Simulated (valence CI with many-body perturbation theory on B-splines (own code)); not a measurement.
## No71+: electric-dipole lines

Calculated by configuration interaction combined with many-body perturbation theory (CI+MBPT): three valence electrons over a frozen Dirac-Fock core [Ar] 3d10, a basis of 11 s, 11 p, 10 d, 8 f, 5 g, 2 h functions for each j, with the one-electron correlation potential Σ1, the two-electron term Σ2, the three-electron term Σ3, Breit, model QED; selected CI, second order for the rest, scaled by the run's own slope (own B-spline code, finite nucleus).

The last digits are not significant, and no measured levels were compared; by estimate large intervals hold to a few tenths of a per cent, small ones and those within an open d or f shell to about a per cent.

Lines 201 to 250 of 554 in falling wavelength, among levels below 175.41 Ry, chosen from the strongest by gf and those to the six lowest levels. Wavelengths and rates use the calculated energies. Electric multipoles are in the length gauge, E1 and E2 with the static RPA response of the core. Weak lines are less certain than strong ones. Lines between different terms over intervals too small for the method are left out, as are lines whose strength nearly cancels. The highest levels of a list are the least certain.

Levels are named by their leading jj configuration (3d3/2^4 stands for four electrons in 3d with j = 3/2), which in mixed levels can hold well under half, so a name can repeat and another be missing. Letters in brackets count levels of one name in rising energy.

| λ vac (Å) | Upper | Lower | A (s⁻¹) | S (a.u.) |
| --- | --- | --- | --- | --- |
| 33.13 | (4s 4d3/2 4d5/2) J=3/2 [a] | (4s 4p3/2 4d3/2) J=1/2 [a] | 4.23e+11 | 3.04e-02 |
| 33.10 | (4s 4d3/2 4d5/2) J=3/2 [a] | (4s 4p3/2 4d3/2) J=3/2 [a] | 6.50e+11 | 4.65e-02 |
| 33.10 | (4s 4d5/2 4f5/2) J=7/2 [b] | (4s 4d3/2 4d5/2) J=5/2 [b] | 3.31e+11 | 4.74e-02 |
| 33.10 | (4s 4d5/2 4f5/2) J=3/2 [a] | (4s 4p3/2 4f5/2) J=5/2 [a] | 4.12e+11 | 2.95e-02 |
| 33.09 | (4p1/2 4p3/2 4f5/2) J=1/2 | (4p1/2 4p3/2 4d3/2) J=1/2 [b] | 6.96e+11 | 2.49e-02 |
| 33.04 | (4s 4d5/2 4f7/2) J=3/2 [a] | (4s 4p3/2 4f7/2) J=5/2 [a] | 3.37e+11 | 2.40e-02 |
| 33.03 | (4p1/2 4p3/2 4d5/2) J=5/2 [b] | (4p1/2 4p3/2^2) J=5/2 | 2.69e+11 | 2.87e-02 |
| 33.03 | (4s 4p1/2 4f5/2) J=3/2 | (4s 4p1/2 4d3/2) J=1/2 | 7.27e+11 | 5.17e-02 |
| 33.01 | (4s 4p1/2 4d5/2) J=5/2 [a] | (4s 4p1/2 4p3/2) J=3/2 [a] | 1.31e+12 | 1.39e-01 |
| 32.98 | (4p1/2 4p3/2 4d5/2) J=7/2 [b] | (4p1/2 4p3/2^2) J=5/2 | 1.98e+12 | 2.80e-01 |
| 32.98 | (4s^2 4f5/2) J=5/2 | (4s^2 4d3/2) J=3/2 | 7.98e+11 | 8.47e-02 |
| 32.98 | (4s 4p3/2 4f5/2) J=3/2 [b] | (4s 4p3/2 4d3/2) J=1/2 [b] | 8.88e+11 | 6.29e-02 |
| 32.95 | (4p1/2 4d5/2^2) J=5/2 | (4p1/2 4p3/2 4d5/2) J=5/2 [a] | 1.28e+12 | 1.36e-01 |
| 32.95 | (4s 4d3/2 4f5/2) J=3/2 [a] | (4s 4d3/2^2) J=3/2 | 5.38e+11 | 3.80e-02 |
| 32.94 | (4s 4p3/2 4d5/2) J=3/2 [b] | (4s 4p3/2^2) J=1/2 | 1.18e+12 | 8.32e-02 |
| 32.94 | (4s 4d5/2 4f5/2) J=1/2 [a] | (4s 4p3/2 4f5/2) J=1/2 | 1.13e+12 | 3.99e-02 |
| 32.92 | (4s 4d5/2 4f5/2) J=3/2 [b] | (4s 4d3/2 4d5/2) J=3/2 [b] | 8.37e+11 | 5.90e-02 |
| 32.92 | (4s 4d5/2 4f7/2) J=7/2 [a] | (4s 4p3/2 4f7/2) J=7/2 [a] | 3.45e+11 | 4.85e-02 |
| 32.91 | (4s 4p3/2 4d5/2) J=5/2 [b] | (4s 4p3/2^2) J=3/2 | 2.37e+12 | 2.50e-01 |
| 32.87 | (4p1/2 4p3/2 4d5/2) J=5/2 [b] | (4p1/2 4p3/2^2) J=3/2 | 2.18e+12 | 2.29e-01 |
| 32.85 | (4p1/2 4d5/2^2) J=3/2 | (4p1/2 4p3/2 4d5/2) J=3/2 [a] | 1.27e+12 | 8.89e-02 |
| 32.84 | (4s 4p3/2 4d5/2) J=7/2 [a] | (4s 4p3/2^2) J=5/2 | 1.31e+12 | 1.83e-01 |
| 32.82 | (4s 4p3/2 4f5/2) J=5/2 [b] | (4s 4p3/2 4d3/2) J=3/2 [b] | 1.20e+12 | 1.26e-01 |
| 32.81 | (4s 4d3/2 4f5/2) J=5/2 [b] | (4s 4d3/2^2) J=5/2 | 4.64e+11 | 4.86e-02 |
| 32.81 | (4s 4d3/2 4f5/2) J=3/2 [b] | (4s 4d3/2^2) J=1/2 | 8.03e+11 | 5.60e-02 |
| 32.73 | (4s 4p3/2 4f7/2) J=7/2 [a] | (4s 4p3/2 4d3/2) J=5/2 [b] | 4.57e+11 | 6.32e-02 |
| 32.73 | (4s 4d3/2 4f5/2) J=5/2 [a] | (4s 4d3/2^2) J=3/2 | 4.51e+11 | 4.68e-02 |
| 32.72 | (4s 4d5/2 4f5/2) J=7/2 [b] | (4s 4p3/2 4f5/2) J=7/2 [a] | 3.97e+11 | 5.49e-02 |
| 32.72 | (4s 4d5/2 4f5/2) J=5/2 [b] | (4s 4d3/2 4d5/2) J=5/2 [b] | 6.96e+11 | 7.21e-02 |
| 32.71 | (4s 4d5/2 4f5/2) J=1/2 [a] | (4s 4p3/2 4f5/2) J=3/2 [a] | 1.00e+12 | 3.46e-02 |
| 32.66 | (4s 4d3/2 4d5/2) J=7/2 [b] | (4s 4p3/2 4d3/2) J=5/2 [a] | 2.56e+11 | 3.52e-02 |
| 32.65 | (4p1/2 4d3/2 4f5/2) J=1/2 | (4p1/2 4d3/2^2) J=1/2 | 1.07e+12 | 3.66e-02 |
| 32.65 | (4s 4d3/2 4f5/2) J=1/2 | (4s 4d3/2^2) J=1/2 | 1.10e+12 | 3.79e-02 |
| 32.61 | (4p1/2 4d5/2^2) J=9/2 | (4p1/2 4p3/2 4d5/2) J=9/2 | 5.09e+11 | 8.71e-02 |
| 32.61 | (4s 4d5/2 4f7/2) J=5/2 [a] | (4s 4p3/2 4f7/2) J=7/2 [a] | 2.99e+11 | 3.08e-02 |
| 32.61 | (4s^2 4p3/2) J=3/2 | (4s 4p1/2^2) J=1/2 | 1.34e+09 | 9.16e-05 |
| 32.57 | (4s 4d5/2 4f7/2) J=7/2 [b] | (4s 4p3/2 4f5/2) J=7/2 [b] | 2.31e+11 | 3.15e-02 |
| 32.56 | (4s 4d5/2 4f5/2) J=9/2 [a] | (4s 4d3/2 4d5/2) J=9/2 | 5.37e+11 | 9.14e-02 |
| 32.53 | (4s 4d5/2 4f7/2) J=11/2 [b] | (4s 4p3/2 4f7/2) J=9/2 [a] | 2.87e+11 | 5.85e-02 |
| 32.53 | (4s 4p3/2 4f5/2) J=3/2 [a] | (4s 4p3/2 4d3/2) J=1/2 [a] | 8.93e+11 | 6.07e-02 |
| 32.52 | (4s 4d3/2 4f5/2) J=7/2 [b] | (4s 4d3/2^2) J=5/2 | 1.34e+12 | 1.82e-01 |
| 32.50 | (4s 4d5/2 4f7/2) J=1/2 | (4s 4p3/2 4f7/2) J=3/2 | 1.34e+12 | 4.55e-02 |
| 32.48 | (4s 4d5/2 4f7/2) J=9/2 [a] | (4s 4p3/2 4f5/2) J=9/2 | 1.72e+11 | 2.92e-02 |
| 32.48 | (4s 4p1/2 4d5/2) J=5/2 [b] | (4s 4p1/2 4p3/2) J=5/2 | 2.54e+11 | 2.58e-02 |
| 32.45 | (4p1/2 4p3/2 4f5/2) J=7/2 [b] | (4p1/2 4p3/2 4d3/2) J=5/2 [b] | 1.80e+12 | 2.43e-01 |
| 32.44 | (4s 4d5/2 4f5/2) J=7/2 [b] | (4s 4d3/2 4d5/2) J=7/2 [b] | 2.67e+11 | 3.60e-02 |
| 32.41 | (4s 4p3/2 4f5/2) J=5/2 [a] | (4s 4p3/2 4d3/2) J=3/2 [a] | 1.44e+12 | 1.45e-01 |
| 32.41 | (4s 4d5/2 4f5/2) J=3/2 [a] | (4s 4d3/2 4d5/2) J=3/2 [a] | 1.28e+12 | 8.59e-02 |
| 32.40 | (4s 4d5/2^2) J=5/2 | (4s 4p3/2 4d5/2) J=5/2 [a] | 1.53e+12 | 1.54e-01 |
| 32.39 | (4s 4p3/2 4f5/2) J=7/2 [a] | (4s 4p3/2 4d3/2) J=5/2 [a] | 1.50e+12 | 2.02e-01 |

The run behind this needed 2 min of wall time on one thread of Arm Neoverse V1. The host was shared, so the time is rough.
